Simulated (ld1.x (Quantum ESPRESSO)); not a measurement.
**How hard is this Pu TM potential?**

* Element: plutonium (Pu)
* Generator: ld1.x (Quantum ESPRESSO) 7.5
* Type: norm-conserving Troullier–Martins (Kleinman–Bylander form)
* Functional: PBE
* Relativity: scalar-relativistic
* Frozen core: [Xe] 4f14 5d10
* Valence charge: 16
* Reference configuration: 5f6 6s2 6p6 6d0 7s2 7p0
* Partial waves: 6s (bound): rc 2.45 bohr; 6d (bound, empty): rc 3.15 bohr; 5f (bound): rc 1.55 bohr; 6p (bound): rc 2.10 bohr
* Local potential: the p channel
* Core correction: none

Occupied shells without a wave of their own: 7s. They enter only through the test configuration that unscreens the potential.

The pseudo-atom Hamiltonian at the reference potential is diagonalised in spherical Bessel functions j_l(qr) that vanish at 20 bohr, with q² up to the cutoff. All-electron valence levels (Ry): 6s -3.6025, 7s -0.2831, 6d -0.0967, 5f -0.1449, 6p -1.6449, 7p -0.0707.

Q: How do the lowest levels (Ry) of each channel move with the cutoff, and are there ghosts?

A:

```csv
cutoff (Ry),s #1,s #2,s #3,d #1,d #2,f #1,p #1,p #2,p #3,Σ f·Δε (mRy)
8,-3.5675,-0.3270,-0.0063,-0.0920,0.0546,0.0946,-1.5935,-0.0688,0.0549,1825.2
18,-3.6010,-0.3305,-0.0068,-0.0967,0.0540,0.0946,-1.6292,-0.0707,0.0541,1536.8
40,-3.6025,-0.3315,-0.0070,-0.0967,0.0540,0.0945,-1.6440,-0.0717,0.0537,1442.3
60,-3.6025,-0.3316,-0.0070,-0.0967,0.0540,0.0894,-1.6449,-0.0718,0.0537,1406.2
110,-3.6025,-0.3316,-0.0070,-0.0967,0.0540,-0.1441,-1.6450,-0.0718,0.0537,5.0
180,-3.6025,-0.3316,-0.0070,-0.0967,0.0540,-0.1449,-1.6450,-0.0718,0.0537,0.2
400,-3.6025,-0.3316,-0.0070,-0.0967,0.0540,-0.1449,-1.6450,-0.0718,0.0537,0.0
```

Result: no extra level below or beside the all-electron valence levels (s, d, f, p tested); 10 mRy is reached at 110 Ry and 1 mRy at 140 Ry.

The potential misses its own reference levels by up to 0.7 eV. 1 of 7 tests not solved or not reliable.

The run behind this needed 3.2 s of wall time on one thread (processor not recorded).
